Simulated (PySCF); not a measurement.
**J couplings in CH7B3**

Molfile (atoms numbered from 1):
```
CH7B3
     RDKit          3D

 11 10  0  0  0  0  0  0  0  0999 V2000
   -0.8355   -1.0324   -0.2830 B   0  0  0  0  0  0  0  0  0  0  0  0
    0.1694    0.0963   -0.6156 C   0  0  0  0  0  0  0  0  0  0  0  0
    1.2737   -0.2578    0.4095 B   0  0  0  0  0  0  0  0  0  0  0  0
   -0.5067    1.2598    0.1479 B   0  0  0  0  0  0  0  0  0  0  0  0
   -1.2337   -1.2522    0.8336 H   0  0  0  0  0  0  0  0  0  0  0  0
   -1.2305   -1.7204   -1.1960 H   0  0  0  0  0  0  0  0  0  0  0  0
    0.4544    0.2517   -1.6584 H   0  0  0  0  0  0  0  0  0  0  0  0
    1.0453   -0.4831    1.5714 H   0  0  0  0  0  0  0  0  0  0  0  0
    2.4148   -0.3061    0.0121 H   0  0  0  0  0  0  0  0  0  0  0  0
   -0.8212    1.1869    1.3094 H   0  0  0  0  0  0  0  0  0  0  0  0
   -0.7234    2.2825   -0.4601 H   0  0  0  0  0  0  0  0  0  0  0  0
  1  2  1  0
  2  3  1  0
  2  4  1  0
  1  5  1  0
  1  6  1  0
  2  7  1  0
  3  8  1  0
  3  9  1  0
  4 10  1  0
  4 11  1  0
M  END
```

Couplings: B3LYP/pcJ-1 (spin–dipole term only in couplings to heteroatoms) in PySCF 2.14, geometry PBE0-D3(BJ)/def2-SVP; gas phase, one conformer, non-relativistic. Couplings are averaged over pairs made equivalent by symmetry, fast rotation or ring inversion, so a value needn't be that of the named pair in this geometry, while other rotamers aren't included; one pair stands for each set, and the list holds those of at least 1.5 Hz over up to four bonds.

Isotopes: $^{13}$C, $^{1}$H, $^{11}$B.

```
  pair  bonds  J (Hz)
B1, C2      1    29.5
B1, H5      1       ?
C2, H7      1   164.2
C2, H5      2     3.8
H5, H7      3       ?
```

Estimate the withheld couplings, with signs.

Answers


- $^{1}J$(B1,H5) = 146.5 Hz (mean over equivalent pairs that range from 142.3 to 150.7 Hz in this conformer)
- $^{3}J$(H5,H7) = 9.6 Hz (mean over equivalent pairs that range from 8.7 to 10.5 Hz in this conformer)

The B3LYP/pcJ-1 indirect spin-spin coupling run behind this (11 atoms in its input) needed 14 s of wall time on one thread of Arm Neoverse V2, with a peak memory of 0.74 GiB. The host was shared, so the time is rough.
